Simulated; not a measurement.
Question: Excited configurations of No II: one electron is placed in a higher orbital outside [Rn] 5f14. The ground configuration is [Rn] 5f14 7s1. Method: Dirac Kohn-Sham, PBEsol, spin-unpolarised, spherical densities, point nucleus; open shells fill j = l - 1/2 first; computed with a radial shooting solver on a logarithmic mesh with Libxc functionals. Excitation = E - E(ground); binding = E(ion) - E, where the ion is the core of charge +2; n* = 2/sqrt(2 binding) in atomic units, and the quantum defect is n - n*.

outer orbital  excitation (eV)  binding (eV)     n*  quantum defect  eigenvalue (eV)  <r> (bohr)
6d3/2                    3.433         9.435  2.402           3.598           -5.803       3.011
6f5/2                    9.405         3.464  3.964           2.036           -2.468       8.814
7p1/2                    3.785         9.084  2.448           4.552           -6.741       4.240
7d3/2                    8.241         4.628  3.429           3.571           -3.469       7.672

Estimate the row for 7f5/2.

Answer: excitation (eV) 10.544; binding (eV) 2.325; n* 4.838; quantum defect 2.162; eigenvalue (eV) -1.768; <r> (bohr) 15.08. The Delta-SCF ionisation energy is 12.869 eV (NIST Atomic Spectra Database: 12.93 eV, theoretical). Self-interaction in the functional shifts the binding energies and quantum defects, so they are the method's values and not measured ones. Spin polarisation and multiplet splitting are left out, so open shells lie too high by an amount that depends on their filling.

Beside tabulated values, note that spin-unpolarised runs miss the spin-polarisation part of the exchange energy of open shells.

Run times: 7 timed runs behind this needed 0.3 to 0.36 s of wall time each (median 0.32 s), on one thread (processor not recorded).
